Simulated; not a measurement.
Reactions of `FC([SiH3])CCl`.

Calculated with an electronic-structure code (gas phase, PBE0-D4/def2-TZVP geometries, no zero-point term in ΔE). CBS: MP2 limit from def2 TZ/QZ plus the TZ coupled-cluster correction, frozen cores. This one scheme is used for every species. DFT in def2-TZVPP. Triplets are unrestricted, without spin–orbit coupling. For Se outer-core shells are correlated without core-valence functions, which leaves a few kJ/mol of doubt a bond. Scalar relativity is left out up to krypton. One conformer a species, not always the lowest.

| reaction | PBE-D4 (kcal/mol) | r2SCAN-D4 (kcal/mol) | ωB97X-V (kcal/mol) | CCSD(T)/CBS(def2) (kcal/mol) |
| --- | --- | --- | --- | --- |
| `FC([SiH3])CCl` + CH₄ → `CC([SiH3])CCl` + H–F | -10.2 | -9.4 | -9.7 | -13.8 |
| `FC([SiH3])CCl` + `CC(=N)O` → `C/C(O)=N\[SiH3]` + `FCCCl` | -14.9 | -16.4 | -16.3 | -16.6 |
| `FC([SiH3])CCl` + `CBNC` → `CBNC[SiH3]` + `FCCCl` | -1.6 | -1.7 | -2.1 | -2.4 |
| `FC([SiH3])CCl` → `FC([SiH3])Cl` + `[CH2]` (triplet) | 105.3 | 98.7 | 107.2 | 104.7 |
| `FC([SiH3])CCl` + `N[SiH2][SeH]` → `[SiH3]N[SiH2][SeH]` + `FCCCl` | -15.7 | -17.5 | -18.3 | -19.1 |
| `FC([SiH3])CCl` + `CC=N` → `N=CC[SiH3]` + `FCCCl` | -4.0 | -4.5 | -4.5 | -4.9 |
| `FC([SiH3])CCl` → `FCCCl` + `[SiH2]` | 52.3 | 55.7 | 53.0 | 50.3 |
| `FC([SiH3])CCl` + CH₃OH → `COC(F)CCl` + SiH₄ | -0.1 | -1.6 | -2.3 | -0.2 |
| `FC([SiH3])CCl` + H₂S → `FC([SiH3])S` + `CCl` | 0.6 | 1.6 | 2.2 | 2.3 |
| `FC([SiH3])CCl` + CH₃SH → `CSC(F)[SiH3]` + `CCl` | -1.9 | -1.2 | -0.3 | -0.4 |

Largest T1 diagnostic: 0.014, for `[SiH2]`.

Wall-clock times of runs on species here (2 to 15 atoms): PBE-D4/def2-TZVPP single point (24 runs), 0.2 to 3.6 s each on 2 to 4 threads; CCSD(T)/def2-TZVPP single point (24 runs), 0.25 s to 11 min each on 2 to 4 threads, plus one NVIDIA H100 GPU for one of the runs. They ran on various AMD EPYC, Arm Neoverse and Intel Xeon processors (where recorded). Some hosts and some GPUs were shared, so the times are rough. The program was a development build.
